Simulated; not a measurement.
Reactions of `C[O][SbH][NH2]`.

Computed with an electronic-structure code on PBE0-D4/def2-TZVP structures; ΔE is electronic, products minus reactants. CCSD(T)/CBS adds triple-zeta CCSD(T) − MP2 to the extrapolated MP2 energy (def2 sets, frozen cores). This one scheme is used for every species. DFT in def2-TZVPP. def2 core potentials past Kr. For In, Sb outer-core shells are correlated without core-valence functions, which leaves a few kJ/mol of doubt a bond. Each species was taken in one conformer, which may not be the lowest.

```
                                                                         reaction  CCSD(T)/CBS(def2) (kcal/mol)
               `C[O][SbH][NH2]` + `CC(=O)C(C)C` → `C[O][SbH][CH](C)C` + `CC(N)=O`                          -3.6
                           `C[O][SbH][NH2]` + `NCCN` → `CNCCN` + `[NH2][SbH][OH]`                          -6.4
`C[O][SbH][NH2]` + `[SH][In]([Cl])[Cl]` → `C[S][In]([Cl])[Cl]` + `[NH2][SbH][OH]`                          -8.8
                        `C[O][SbH][NH2]` + `OB[SiH3]` → `C[O][SbH][SiH3]` + `NBO`                             ?
                  `C[O][SbH][NH2]` + `C=C(Cl)OCC` → `CC[O][SbH][O]C` + `C=C(N)Cl`                          -9.0
```

Question: Fill in the missing values. (An estimate is asked.)

Answer: Computed: `C[O][SbH][NH2]` + `OB[SiH3]` → `C[O][SbH][SiH3]` + `NBO`: -38.2 kcal/mol.

Largest T1 diagnostic: 0.014, for `OB[SiH3]`.

Wall-clock times of runs on species here (5 to 17 atoms): PBE0-D4/def2-TZVPP single point (15 runs), 1.5 to 8 s each on 2 to 4 threads, plus one NVIDIA H100 GPU for 4 of the runs; PBE0-D4/def2-TZVP vibrational analysis (10 runs), 54 s to 2.8 min each on 2 to 4 threads. They ran on various AMD EPYC and Arm Neoverse processors (where recorded). Some hosts and some GPUs were shared, and the program was a development build.
